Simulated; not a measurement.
Program: an electronic-structure code. Geometries: PBE0-D4/def2-TZVP. ΔE: electronic, gas phase. CBS: MP2 limit from def2 TZ/QZ plus the TZ coupled-cluster correction, frozen cores. Functionals use def2-TZVPP. B3LYP here is the variant with VWN-RPA as its local correlation; programs differ in this. HSE06 is defined as in plane-wave codes. For Ga outer-core shells are correlated without core-valence functions, which leaves a few kJ/mol of doubt a bond. Scalar relativity is left out up to krypton. Each species was taken in one conformer, which may not be the lowest.

Reaction (ligand exchange at a Ga–C bond): `[SiH3]/C=[CH]\[GaH2]` + `O[SiH](S)Cl` → `S[SiH](Cl)[O][GaH2]` + `C=C[SiH3]`

```
             level  ΔE (kJ/mol)  difference from CCSD(T)/CBS
       LDA (SPW92)        -73.8                         21.9
            PBE-D4        -87.2                          8.5
         revPBE-D4        -89.0                          6.7
           BLYP-D4       -103.3                         -7.6
         r2SCAN-D4        -95.5                          0.2
            B97M-V        -99.8                         -4.1
           PBE0-D4        -90.2                          5.5
          B3LYP-D4       -104.5                         -8.8
        r2SCANh-D4        -95.8                         -0.1
        r2SCAN0-D4        -96.3                         -0.6
      CAM-B3LYP-D4       -106.5                        -10.8
           ωB97X-V       -101.2                         -5.5
           ωB97M-V        -97.5                         -1.8
            B2PLYP       -105.8                        -10.1
          PBE-QIDH        -95.2                          0.5
               PBE        -88.1                          7.6
              BLYP       -105.8                        -10.1
            r2SCAN        -95.5                          0.2
             B3LYP       -106.0                        -10.3
           r2SCAN0        -96.3                         -0.6
             HSE06        -90.6                          5.1
             BHLYP       -111.0                        -15.3
         CAM-B3LYP       -106.8                        -11.1
           LC-ωPBE        -94.5                          1.2
RPA@PBE/def2-TZVPP        -99.9                         -4.2
       HF/def2-SVP       -134.9                        -39.2
      MP2/def2-SVP       -118.0                        -22.3
     CCSD/def2-SVP       -120.7                        -25.0
  CCSD(T)/def2-SVP       -118.0                        -22.3
     HF/def2-TZVPP       -126.9                        -31.2
    MP2/def2-TZVPP        -99.5                         -3.8
SCS-MP2/def2-TZVPP       -106.3                        -10.6
   CCSD/def2-TZVPP       -102.5                         -6.8
CCSD(T)/def2-TZVPP        -99.1                         -3.4
     HF/def2-QZVPP       -128.6                        -32.9
    MP2/def2-QZVPP        -98.2                         -2.5
SCS-MP2/def2-QZVPP       -105.2                         -9.5
      HF/CBS(def2)       -128.8                        -33.1
     MP2/CBS(def2)        -96.2                         -0.5
    CCSD/CBS(def2)        -99.1                         -3.4
       CCSD(T)/CBS        -95.7                            0
```

Question: What do rigid-rotor, harmonic-oscillator terms from PBE0-D4/def2-TZVP frequencies (298.15 K, 1 bar) make of the CCSD(T)/CBS value? (Estimate.)

Answer: The calculation gave: ΔZPE = +0.8 kJ/mol, ΔH = -93.3 kJ/mol, ΔS = 22 J/(mol·K), ΔG = -99.7 kJ/mol. Modes under 50 cm⁻¹ make the entropy rough.

Largest T1 diagnostic among the species: 0.013.

At CCSD(T), def2-SVP lies −22.3 kJ/mol from the extrapolated value and def2-TZVPP −3.3 kJ/mol. From BLYP to BHLYP (50 % exact exchange), in def2-TZVPP and without D4, ΔE moves by −5.2 kJ/mol. Leaving LDA and LC-ωPBE aside and taking each functional with its dispersion term where it has one, the values, not all of them listed here, spread over 22.8 kJ/mol, from BHLYP-D4 to PBE-D4. LDA lies +14.3 kJ/mol from PBE without D4.

CCSD(T)/CBS has its own doubt, a few kJ/mol and more with outer-core shells, so smaller differences from it don't rank the levels.

Wall-clock times of runs on species here (7 to 11 atoms): revPBE-D4/def2-TZVPP single point (4 runs), 1.4 to 2.7 s each; CCSD(T)/def2-SVP single point (4 runs), 1.4 to 7.5 s each; CAM-B3LYP-D4/def2-TZVPP single point (4 runs), 2.2 to 5.5 s each; r2SCAN0-D4/def2-TZVPP single point (4 runs), 2.7 to 8 s each; wB97M-V/def2-TZVPP single point (4 runs), 6.5 to 16 s each; PBE0-D4/def2-TZVP vibrational analysis (4 runs), 65 s to 2.6 min each. They ran on 2 to 4 threads of Arm Neoverse V1 or Arm Neoverse V2 (where recorded). Some hosts were shared, and the program was a development build.
